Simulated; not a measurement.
A set of 12 reactions (isomerisation), with CCSD(T)/CBS values in kJ/mol:

| reaction | ΔE |
| --- | --- |
| `N=C1C=CS1` → `C#CC(=N)S` | 61.6 |
| `FC1(F)C[SiH2]1` → `F[C@H]1C[Si@@H]1F` | -185.0 |
| `[F][GeH2]/[N]=C/[SiH3]` → `N[Si@H]1[GeH2][C@@H]1F` | 92.1 |
| `FC(F)(F)C(Cl)(Cl)Cl` → `FC(F)(Cl)C(F)(Cl)Cl` | 26.0 |
| `B[SiH2]C(O)F` → `OB([SiH3])CF` | -219.6 |
| `OB1CC1` → `BOC=C` | 18.5 |
| `[SiH3]C1C=C1` → `C#CC[SiH3]` | -101.7 |
| `COB1C[SiH2]1` → `CC1B[SiH2]O1` | 10.6 |
| `NC([SiH3])[SiH2]O` → `CN([SiH3])[SiH2]O` | -133.9 |
| `C[C](=N)[AlH2]` → `C[N]1[CH2][AlH]1` | 33.6 |
| `ClC1BCC1` → `CB/C=C/Cl` | -58.3 |
| `CBB(C)F` → `BC(B)(C)F` | 264.2 |

Gas-phase electronic energies from the program, PBE0-D4/def2-TZVP geometries. CBS: MP2 limit from def2 TZ/QZ plus the TZ coupled-cluster correction, frozen cores. Double bonds are as drawn, so ΔE can hold a change between cis and trans. Functionals use def2-TZVPP. B3LYP here is the variant with VWN-RPA as its local correlation; programs differ in this. For Ge outer-core shells are correlated without core-valence functions, which leaves a few kJ/mol of doubt a bond. Scalar relativity is left out up to krypton. One conformer a species, not always the lowest. Close contacts that the SMILES don't draw, and that count in the energies: B···Cl 2.26 Å in `ClC1BCC1`.

Q: Give the mean, mean absolute and largest difference (level minus CCSD(T)/CBS, kJ/mol) for: PBE-D4, r2SCAN-D4, PBE0-D4, B3LYP-D4, ωB97X-V, B2PLYP, r2SCAN, B3LYP, HF/def2-TZVPP, MP2/def2-TZVPP, SCS-MP2/def2-TZVPP, HF/CBS(def2), MP2/CBS(def2), CCSD/CBS(def2). (Best estimate.)

A: Computed: 
```
             level  mean  mean absolute  largest
            PBE-D4   4.0           14.4    -27.1
         r2SCAN-D4   1.3            8.8    -14.8
           PBE0-D4   4.5           12.7    -25.3
          B3LYP-D4  -0.6            6.0    -18.7
           ωB97X-V   4.1            6.5     13.7
            B2PLYP  -0.8            5.8    -14.5
            r2SCAN   1.4            8.8    -14.7
             B3LYP  -0.6            7.8    -24.2
     HF/def2-TZVPP   0.9           21.6     59.4
    MP2/def2-TZVPP  -0.2            5.5     10.4
SCS-MP2/def2-TZVPP  -0.3            5.7     27.2
      HF/CBS(def2)   0.5           22.2     61.6
     MP2/CBS(def2)  -1.5            5.5     13.2
    CCSD/CBS(def2)  -0.2            2.6      6.9
```

The largest T1 diagnostic in the set is 0.015, for `N=C1C=CS1` (customary mark 0.02).

CCSD(T)/CBS is a level of theory with its own doubt, and the functionals carry their triple-zeta basis error, so these figures describe this set and don't rank the functionals.

Wall-clock times of runs on species here (8 to 14 atoms): PBE-D4/def2-TZVPP single point (24 runs), 0.85 to 7 s each on 2 to 4 threads, plus one NVIDIA H100 GPU for 3 of the runs; r2SCAN-D4/def2-TZVPP single point (24 runs), 1.2 to 10 s each on 2 to 4 threads, plus one NVIDIA H100 GPU for 3 of the runs; PBE0-D4/def2-TZVP relaxation (24 runs), 6 s to 1.9 min each on 2 to 4 threads, plus one NVIDIA H100 GPU for 3 of the runs; PBE0-D4/def2-TZVP vibrational analysis (14 runs), 33 s to 3.8 min each on 2 to 4 threads, plus one NVIDIA H100 GPU for 2 of the runs. They ran on various AMD EPYC, Arm Neoverse and Intel Xeon processors (where recorded). Some hosts and some GPUs were shared, so the times are rough. The program was a development build.
